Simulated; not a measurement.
Polarisabilities and homonuclear dispersion coefficients (atomic units). Method: scalar-relativistic Kohn-Sham, LB94 model potential, spin-polarised, spherical densities, finite nucleus; Fermi nuclear charge, rms radius of each element as measured or else 0.836 A^(1/3) + 0.57 fm; computed with a radial shooting solver on a logarithmic mesh with Libxc functionals. Response by self-consistent Sternheimer equations with the Hartree and adiabatic LDA kernel, the relativistic mass of each level held fixed and spin-orbit coupling left out. For heavy and open-shell atoms this level of theory can miss by tens of per cent. "Uncoupled" leaves out the induced potential. Quadrupole and octupole values are given only where no p, d or f shell is open.

\begin{tabular}{lrrrrrrrr}
species & configuration & alpha1 (bohr^3) & alpha1, uncoupled & alpha2 (bohr^5) & alpha3 (bohr^7) & C6 & C8 & recommended alpha1 \\ \hline
Cd & [Kr] 4d10 5s2 & 34.19 & 65.85 & 249.0 & 3431 & 279.0 & 11240 & 46 +/- 2 \\
In+ & [Kr] 4d10 5s2 & 19.48 & 37.52 & 90.52 & 815.5 & 126.9 & 3393 & - \\
Sn2+ & [Kr] 4d10 5s2 & 12.87 & 24.45 & 43.63 & 292.4 & 70.03 & 1403 & - \\
Sb3+ & [Kr] 4d10 5s2 & 9.200 & 17.21 & 24.39 & 129.9 & 42.96 & 686.1 & - \\
Te4+ & [Kr] 4d10 5s2 & 6.910 & 12.73 & 14.96 & 65.91 & 28.21 & 373.3 & - \\
I5+ & [Kr] 4d10 5s2 & 5.372 & 9.764 & 9.772 & 36.70 & 19.45 & 218.8 & - \\
Xe6+ & [Kr] 4d10 5s2 & 4.285 & 7.692 & 6.690 & 21.91 & 13.90 & 135.4 & - \\
Cs7+ & [Kr] 4d10 5s2 & 3.487 & 6.189 & 4.746 & 13.82 & 10.22 & 87.52 & - \\
Ba8+ & [Kr] 4d10 5s2 & 2.883 & 5.064 & 3.464 & 9.146 & 7.694 & 58.53 & - \\
\end{tabular}

Recommended values: Schwerdtfeger and Nagle, table of static dipole polarisabilities (2023 update), measured or computed.

Cost: 9 timed runs behind this took 1.3 to 4.9 s of wall time each (median 1.3 s), on one thread (processor not recorded).
